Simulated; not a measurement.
## Molecular dynamics of AlH4NO2

Input file:

```yaml
crystal:
  periodic: [false, false, false]
  atoms:
    - { symbol: Al, position_ang: [0.068854, -0.264165, 0.12433] }
    - { symbol: "N", position_ang: [-0.047605, 0.002478, 1.863302] }
    - { symbol: H, position_ang: [-0.898871, 0.045991, 2.4012] }
    - { symbol: H, position_ang: [0.752572, 0.137579, 2.462914] }
    - { symbol: O, position_ang: [1.620573, -0.286766, -0.562337] }
    - { symbol: H, position_ang: [1.755286, -0.429903, -1.50073] }
    - { symbol: O, position_ang: [-1.27602, -0.497131, -0.889476] }
    - { symbol: H, position_ang: [-2.184588, -0.506682, -0.585602] }
basis:
  gaussian: { orbitals: def2-mTZVP }
hamiltonian:
  xc: pbe0
  dispersion: d4
md:
  timestep: 0.25
  n_steps: 150
  ensemble: nve
  temperature: 300.0
  initial_velocities: maxwell_boltzmann
  seed: 363710
```

Launched with:

```bash
$ dft run input.yaml --threads 2 --pin off --max-ram 3072MiB --backend cpu --events-out ev --progress --plain --runs-dir out
```

It starts from a relaxed structure.

Output, in part (one step line in 2, the closing report, with atoms numbered from 0):

```
md step     0: t =     0.00 fs  T =   300.0 K  F+E_penalty+E_count = -12243.22982201 eV  E_kin = 0.232668 eV  conserved = -12242.99715402 eV  (25 SCF iters)
md step     2: t =     0.50 fs  T =   284.1 K  F+E_penalty+E_count = -12243.21732597 eV  E_kin = 0.220306 eV  conserved = -12242.99701998 eV  (29 SCF iters)
md step     4: t =     1.00 fs  T =   244.5 K  F+E_penalty+E_count = -12243.18643868 eV  E_kin = 0.189644 eV  conserved = -12242.99679420 eV  (28 SCF iters)
md step     6: t =     1.50 fs  T =   198.7 K  F+E_penalty+E_count = -12243.15067822 eV  E_kin = 0.154099 eV  conserved = -12242.99657967 eV  (31 SCF iters)
md step     8: t =     2.00 fs  T =   163.6 K  F+E_penalty+E_count = -12243.12330476 eV  E_kin = 0.126861 eV  conserved = -12242.99644346 eV  (31 SCF iters)
md step    10: t =     2.50 fs  T =   150.2 K  F+E_penalty+E_count = -12243.11287349 eV  E_kin = 0.116456 eV  conserved = -12242.99641787 eV  (31 SCF iters)
md step    12: t =     3.00 fs  T =   160.5 K  F+E_penalty+E_count = -12243.12100371 eV  E_kin = 0.124495 eV  conserved = -12242.99650826 eV  (30 SCF iters)
md step    14: t =     3.50 fs  T =   187.4 K  F+E_penalty+E_count = -12243.14202876 eV  E_kin = 0.145336 eV  conserved = -12242.99669311 eV  (30 SCF iters)
md step    16: t =     4.00 fs  T =   216.1 K  F+E_penalty+E_count = -12243.16453105 eV  E_kin = 0.167616 eV  conserved = -12242.99691545 eV  (27 SCF iters)
md step    18: t =     4.50 fs  T =   229.6 K  F+E_penalty+E_count = -12243.17517995 eV  E_kin = 0.178103 eV  conserved = -12242.99707714 eV  (29 SCF iters)
md step    20: t =     5.00 fs  T =   216.4 K  F+E_penalty+E_count = -12243.16493449 eV  E_kin = 0.167870 eV  conserved = -12242.99706485 eV  (29 SCF iters)
md step    22: t =     5.50 fs  T =   179.0 K  F+E_penalty+E_count = -12243.13568409 eV  E_kin = 0.138851 eV  conserved = -12242.99683302 eV  (29 SCF iters)
md step    24: t =     6.00 fs  T =   136.4 K  F+E_penalty+E_count = -12243.10230882 eV  E_kin = 0.105810 eV  conserved = -12242.99649897 eV  (30 SCF iters)
md step    26: t =     6.50 fs  T =   114.5 K  F+E_penalty+E_count = -12243.08513459 eV  E_kin = 0.088826 eV  conserved = -12242.99630841 eV  (30 SCF iters)
md step    28: t =     7.00 fs  T =   127.8 K  F+E_penalty+E_count = -12243.09556424 eV  E_kin = 0.099149 eV  conserved = -12242.99641537 eV  (30 SCF iters)
md step    30: t =     7.50 fs  T =   168.3 K  F+E_penalty+E_count = -12243.12725854 eV  E_kin = 0.130536 eV  conserved = -12242.99672297 eV  (30 SCF iters)
md step    32: t =     8.00 fs  T =   212.2 K  F+E_penalty+E_count = -12243.16156674 eV  E_kin = 0.164567 eV  conserved = -12242.99699953 eV  (30 SCF iters)
md step    34: t =     8.50 fs  T =   237.1 K  F+E_penalty+E_count = -12243.18098138 eV  E_kin = 0.183884 eV  conserved = -12242.99709689 eV  (29 SCF iters)
md step    36: t =     9.00 fs  T =   233.9 K  F+E_penalty+E_count = -12243.17843369 eV  E_kin = 0.181419 eV  conserved = -12242.99701511 eV  (30 SCF iters)
md step    38: t =     9.50 fs  T =   207.8 K  F+E_penalty+E_count = -12243.15797844 eV  E_kin = 0.161144 eV  conserved = -12242.99683487 eV  (31 SCF iters)
md step    40: t =    10.00 fs  T =   172.2 K  F+E_penalty+E_count = -12243.13022095 eV  E_kin = 0.133577 eV  conserved = -12242.99664394 eV  (30 SCF iters)
md step    42: t =    10.50 fs  T =   142.3 K  F+E_penalty+E_count = -12243.10685008 eV  E_kin = 0.110343 eV  conserved = -12242.99650668 eV  (31 SCF iters)
md step    44: t =    11.00 fs  T =   128.9 K  F+E_penalty+E_count = -12243.09640794 eV  E_kin = 0.099947 eV  conserved = -12242.99646125 eV  (31 SCF iters)
md step    46: t =    11.50 fs  T =   135.6 K  F+E_penalty+E_count = -12243.10172272 eV  E_kin = 0.105200 eV  conserved = -12242.99652230 eV  (31 SCF iters)
md step    48: t =    12.00 fs  T =   157.7 K  F+E_penalty+E_count = -12243.11896921 eV  E_kin = 0.122291 eV  conserved = -12242.99667813 eV  (30 SCF iters)
md step    50: t =    12.50 fs  T =   182.7 K  F+E_penalty+E_count = -12243.13856229 eV  E_kin = 0.141682 eV  conserved = -12242.99688078 eV  (29 SCF iters)
md step    52: t =    13.00 fs  T =   195.2 K  F+E_penalty+E_count = -12243.14840122 eV  E_kin = 0.151362 eV  conserved = -12242.99703951 eV  (30 SCF iters)
md step    54: t =    13.50 fs  T =   183.8 K  F+E_penalty+E_count = -12243.13959729 eV  E_kin = 0.142552 eV  conserved = -12242.99704517 eV  (30 SCF iters)
md step    56: t =    14.00 fs  T =   149.6 K  F+E_penalty+E_count = -12243.11287848 eV  E_kin = 0.116029 eV  conserved = -12242.99684935 eV  (29 SCF iters)
md step    58: t =    14.50 fs  T =   108.7 K  F+E_penalty+E_count = -12243.08088183 eV  E_kin = 0.084327 eV  conserved = -12242.99655468 eV  (30 SCF iters)
md step    60: t =    15.00 fs  T =    84.1 K  F+E_penalty+E_count = -12243.06157642 eV  E_kin = 0.065196 eV  conserved = -12242.99638044 eV  (30 SCF iters)
md step    62: t =    15.50 fs  T =    89.0 K  F+E_penalty+E_count = -12243.06548350 eV  E_kin = 0.069024 eV  conserved = -12242.99645924 eV  (29 SCF iters)
md step    64: t =    16.00 fs  T =   117.8 K  F+E_penalty+E_count = -12243.08805861 eV  E_kin = 0.091357 eV  conserved = -12242.99670163 eV  (31 SCF iters)
md step    66: t =    16.50 fs  T =   151.8 K  F+E_penalty+E_count = -12243.11462154 eV  E_kin = 0.117708 eV  conserved = -12242.99691315 eV  (30 SCF iters)
md step    68: t =    17.00 fs  T =   173.6 K  F+E_penalty+E_count = -12243.13162176 eV  E_kin = 0.134639 eV  conserved = -12242.99698303 eV  (30 SCF iters)
md step    70: t =    17.50 fs  T =   176.4 K  F+E_penalty+E_count = -12243.13371376 eV  E_kin = 0.136792 eV  conserved = -12242.99692166 eV  (31 SCF iters)
md step    72: t =    18.00 fs  T =   163.7 K  F+E_penalty+E_count = -12243.12376614 eV  E_kin = 0.126973 eV  conserved = -12242.99679271 eV  (30 SCF iters)
md step    74: t =    18.50 fs  T =   145.2 K  F+E_penalty+E_count = -12243.10925563 eV  E_kin = 0.112599 eV  conserved = -12242.99665710 eV  (30 SCF iters)
md step    76: t =    19.00 fs  T =   131.3 K  F+E_penalty+E_count = -12243.09841585 eV  E_kin = 0.101857 eV  conserved = -12242.99655887 eV  (30 SCF iters)
md step    78: t =    19.50 fs  T =   129.9 K  F+E_penalty+E_count = -12243.09729510 eV  E_kin = 0.100767 eV  conserved = -12242.99652775 eV  (30 SCF iters)
md step    80: t =    20.00 fs  T =   143.4 K  F+E_penalty+E_count = -12243.10776821 eV  E_kin = 0.111189 eV  conserved = -12242.99657968 eV  (29 SCF iters)
md step    82: t =    20.50 fs  T =   167.4 K  F+E_penalty+E_count = -12243.12655191 eV  E_kin = 0.129842 eV  conserved = -12242.99671006 eV  (29 SCF iters)
md step    84: t =    21.00 fs  T =   191.8 K  F+E_penalty+E_count = -12243.14565143 eV  E_kin = 0.148770 eV  conserved = -12242.99688140 eV  (30 SCF iters)
md step    86: t =    21.50 fs  T =   203.6 K  F+E_penalty+E_count = -12243.15492374 eV  E_kin = 0.157908 eV  conserved = -12242.99701533 eV  (29 SCF iters)
md step    88: t =    22.00 fs  T =   193.4 K  F+E_penalty+E_count = -12243.14700347 eV  E_kin = 0.149989 eV  conserved = -12242.99701477 eV  (30 SCF iters)
md step    90: t =    22.50 fs  T =   162.6 K  F+E_penalty+E_count = -12243.12295504 eV  E_kin = 0.126117 eV  conserved = -12242.99683814 eV  (27 SCF iters)
md step    92: t =    23.00 fs  T =   125.8 K  F+E_penalty+E_count = -12243.09417778 eV  E_kin = 0.097594 eV  conserved = -12242.99658339 eV  (30 SCF iters)
md step    94: t =    23.50 fs  T =   102.8 K  F+E_penalty+E_count = -12243.07616144 eV  E_kin = 0.079709 eV  conserved = -12242.99645210 eV  (31 SCF iters)
md step    96: t =    24.00 fs  T =   103.5 K  F+E_penalty+E_count = -12243.07681619 eV  E_kin = 0.080263 eV  conserved = -12242.99655303 eV  (31 SCF iters)
md step    98: t =    24.50 fs  T =   120.6 K  F+E_penalty+E_count = -12243.09031362 eV  E_kin = 0.093535 eV  conserved = -12242.99677883 eV  (30 SCF iters)
md step   100: t =    25.00 fs  T =   136.9 K  F+E_penalty+E_count = -12243.10307706 eV  E_kin = 0.106141 eV  conserved = -12242.99693571 eV  (30 SCF iters)
md step   102: t =    25.50 fs  T =   139.3 K  F+E_penalty+E_count = -12243.10495311 eV  E_kin = 0.108016 eV  conserved = -12242.99693723 eV  (30 SCF iters)
md step   104: t =    26.00 fs  T =   126.3 K  F+E_penalty+E_count = -12243.09480133 eV  E_kin = 0.097973 eV  conserved = -12242.99682856 eV  (31 SCF iters)
md step   106: t =    26.50 fs  T =   105.4 K  F+E_penalty+E_count = -12243.07843093 eV  E_kin = 0.081737 eV  conserved = -12242.99669432 eV  (31 SCF iters)
md step   108: t =    27.00 fs  T =    86.6 K  F+E_penalty+E_count = -12243.06371702 eV  E_kin = 0.067126 eV  conserved = -12242.99659091 eV  (27 SCF iters)
md step   110: t =    27.50 fs  T =    77.9 K  F+E_penalty+E_count = -12243.05698083 eV  E_kin = 0.060441 eV  conserved = -12242.99654022 eV  (31 SCF iters)
md step   112: t =    28.00 fs  T =    83.6 K  F+E_penalty+E_count = -12243.06135029 eV  E_kin = 0.064802 eV  conserved = -12242.99654879 eV  (31 SCF iters)
md step   114: t =    28.50 fs  T =   102.6 K  F+E_penalty+E_count = -12243.07619719 eV  E_kin = 0.079578 eV  conserved = -12242.99661885 eV  (31 SCF iters)
md step   116: t =    29.00 fs  T =   129.3 K  F+E_penalty+E_count = -12243.09703907 eV  E_kin = 0.100296 eV  conserved = -12242.99674353 eV  (30 SCF iters)
md step   118: t =    29.50 fs  T =   153.8 K  F+E_penalty+E_count = -12243.11616886 eV  E_kin = 0.119277 eV  conserved = -12242.99689176 eV  (29 SCF iters)
md step   120: t =    30.00 fs  T =   164.8 K  F+E_penalty+E_count = -12243.12483120 eV  E_kin = 0.127834 eV  conserved = -12242.99699693 eV  (30 SCF iters)
md step   122: t =    30.50 fs  T =   155.3 K  F+E_penalty+E_count = -12243.11742515 eV  E_kin = 0.120451 eV  conserved = -12242.99697419 eV  (29 SCF iters)
md step   124: t =    31.00 fs  T =   128.4 K  F+E_penalty+E_count = -12243.09638638 eV  E_kin = 0.099596 eV  conserved = -12242.99679001 eV  (27 SCF iters)
md step   126: t =    31.50 fs  T =    99.3 K  F+E_penalty+E_count = -12243.07357045 eV  E_kin = 0.077026 eV  conserved = -12242.99654472 eV  (29 SCF iters)
md step   128: t =    32.00 fs  T =    86.9 K  F+E_penalty+E_count = -12243.06382548 eV  E_kin = 0.067385 eV  conserved = -12242.99644046 eV  (30 SCF iters)
md step   130: t =    32.50 fs  T =    98.9 K  F+E_penalty+E_count = -12243.07328645 eV  E_kin = 0.076701 eV  conserved = -12242.99658528 eV  (29 SCF iters)
md step   132: t =    33.00 fs  T =   124.4 K  F+E_penalty+E_count = -12243.09336190 eV  E_kin = 0.096503 eV  conserved = -12242.99685868 eV  (28 SCF iters)
md step   134: t =    33.50 fs  T =   142.6 K  F+E_penalty+E_count = -12243.10760450 eV  E_kin = 0.110566 eV  conserved = -12242.99703858 eV  (29 SCF iters)
md step   136: t =    34.00 fs  T =   138.6 K  F+E_penalty+E_count = -12243.10454622 eV  E_kin = 0.107529 eV  conserved = -12242.99701686 eV  (28 SCF iters)
md step   138: t =    34.50 fs  T =   113.0 K  F+E_penalty+E_count = -12243.08451301 eV  E_kin = 0.087666 eV  conserved = -12242.99684666 eV  (29 SCF iters)
md step   140: t =    35.00 fs  T =    77.9 K  F+E_penalty+E_count = -12243.05706504 eV  E_kin = 0.060418 eV  conserved = -12242.99664663 eV  (31 SCF iters)
md step   142: t =    35.50 fs  T =    48.5 K  F+E_penalty+E_count = -12243.03410799 eV  E_kin = 0.037601 eV  conserved = -12242.99650654 eV  (31 SCF iters)
md step   144: t =    36.00 fs  T =    35.9 K  F+E_penalty+E_count = -12243.02427333 eV  E_kin = 0.027814 eV  conserved = -12242.99645901 eV  (24 SCF iters)
md step   146: t =    36.50 fs  T =    43.9 K  F+E_penalty+E_count = -12243.03058059 eV  E_kin = 0.034082 eV  conserved = -12242.99649824 eV  (27 SCF iters)
md step   148: t =    37.00 fs  T =    69.6 K  F+E_penalty+E_count = -12243.05056088 eV  E_kin = 0.053956 eV  conserved = -12242.99660527 eV  (30 SCF iters)
md step   150: t =    37.50 fs  T =   104.0 K  F+E_penalty+E_count = -12243.07742818 eV  E_kin = 0.080671 eV  conserved = -12242.99675672 eV  (26 SCF iters)
Total energy: -12243.07745919 eV, -449.9247979692 hartree
Atom 0 at     0.102425    -0.231013     0.156748 Å, force    -0.090940    -0.253809    -0.104953 eV/Å
Atom 1 at    -0.139382     0.007084     1.901647 Å, force     1.136723     0.234403    -0.932195 eV/Å
Atom 2 at    -0.958815    -0.299109     2.388659 Å, force    -0.009266     0.059515     0.459201 eV/Å
Atom 3 at     0.667768     0.257360     2.468536 Å, force    -0.670983    -0.214358     0.297632 eV/Å
Atom 4 at     1.603376    -0.330523    -0.661810 Å, force    -0.132973     0.087700    -1.295137 eV/Å
Atom 5 at     1.581158    -0.385667    -1.657366 Å, force    -0.005073     0.099218     1.778986 eV/Å
Atom 6 at    -1.216942    -0.508494    -0.861761 Å, force    -0.412690    -0.027195    -0.275330 eV/Å
Atom 7 at    -2.153738    -0.402120    -0.683695 Å, force     0.185201     0.014526     0.071796 eV/Å
Dipole moment:    -0.286879     0.065228     0.212466 e Å
```

All steps were run. The conserved energy stayed within 0.11 meV per atom of its start (net change 0.05 meV per atom), so the integration is sound. A run of 0.037 ps of so small a system gives no equilibrium averages.

The same pairs are bonded in the first frame and the last. Pairs count as bonded within 1.25 times the sum of covalent radii (0.12 Å more for H–H).

Last frame:

```xyz
8
Properties=species:S:1:pos:R:3
Al 0.102 -0.231 0.157
N -0.139 0.007 1.902
H -0.959 -0.299 2.389
H 0.668 0.257 2.469
O 1.603 -0.331 -0.662
H 1.581 -0.386 -1.657
O -1.217 -0.508 -0.862
H -2.154 -0.402 -0.684
```

Run time: 4.7 min on 2 threads of Arm Neoverse V1, with other jobs on the host, peak memory 0.17 GiB.
